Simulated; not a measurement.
Np90+, configuration [He] 2s1 (the NIST ground configuration).

All-electron calculation, scalar-relativistic Kohn-Sham, PBE, spin-polarised, spherical densities, finite nucleus; open shells are filled with parallel spins first (spin-orbit coupling, left out, can overturn this in heavy ions); Fermi nuclear charge, rms radius 5.7436 fm. Program: a radial shooting solver on a logarithmic mesh with Libxc functionals.

Energy parts (eV):
| part | energy |
|---|---|
| total | -302832.62 |
| kinetic | 405983.47 |
| electron-nucleus | -711965.87 |
| Hartree | 5436.16 |
| exchange-correlation | -2286.37 |

Orbitals (lengths in bohr, moments of r in powers of bohr; <r^-3> diverges for s and p1/2; r(max) is where P^2 peaks):
orbital,occ.,eigenvalue (eV),<r^4>,r(max),<r^-3>,<r>
1s up,1,-132201.4,1.812e-07,0.007956,-,0.01339
1s down,1,-132162.6,1.810e-07,0.007957,-,0.01338
2s up,1,-33645.98,0.00002114,0.04636,-,0.05431
2s down,0,-33512.92,0.00002116,0.04632,-,0.05431
2p up,0,-29970.70,0.00001809,0.03923,55490,0.05003
3s up,0,-14295.78,0.0005168,0.1225,-,0.1281

The highest occupied level is 2s up at -33646 eV. The electron density at the nucleus is 6.758e+06 e/bohr^3 (large components only). The spin density at the nucleus is 523173 e/bohr^3 (1s 1005, 2s 522168). The density falls to 0.001 e/bohr^3 at r = 0.21 bohr. For comparison, the ionisation energy in NIST's Atomic Spectra Database is 33722 eV (theoretical). In exact Kohn-Sham theory the highest level is minus the ionisation energy; the functional's error, spin-orbit coupling or QED terms that a run lacks, the filling of open shells and the uncertainty of a tabulated value can all part the two. Summed over all electrons, <r^2> = 0.004006 bohr^2, which gives a Langevin (diamagnetic) susceptibility term of -0.00317 x 10^-6 cm^3/mol.

Run time: the run behind this needed 0.06 s (wall time) on one thread (processor not recorded).
